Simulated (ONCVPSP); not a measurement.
# bromine (Br): ONCV pseudisation with PBEsol, scalar-relativistic reference atom.

Br, optimised norm-conserving Vanderbilt (ONCV), made with ONCVPSP 4.0.1 (PBEsol, scalar-relativistic). Core [Ar] 3d10, reference 4s2 4p5. Waves: 4s: rc 1.10 bohr, ncon 4, nbas 8, qcut 5.6 1/bohr, 2 projectors, debl 2.5 Ha; 4p: rc 1.10 bohr, ncon 3, nbas 6, qcut 6.9 1/bohr, local. Local part: the p channel. Core correction: Teter function, fcfact 3.75, rcfact 1.4.

(1) Does the generator finish with these settings?

Answers

(1) No. ONCVPSP 4.0.1 stopped with "optimize: ERROR ps0norm > uunorm, code will stop": the continuity conditions at rc already need more norm inside rc than the all-electron wave has, so norm conservation cannot be met. It happened in the s channel.

Time and hardware: the ONCVPSP run behind this lasted 0.23 s of wall time on one thread (processor not recorded).
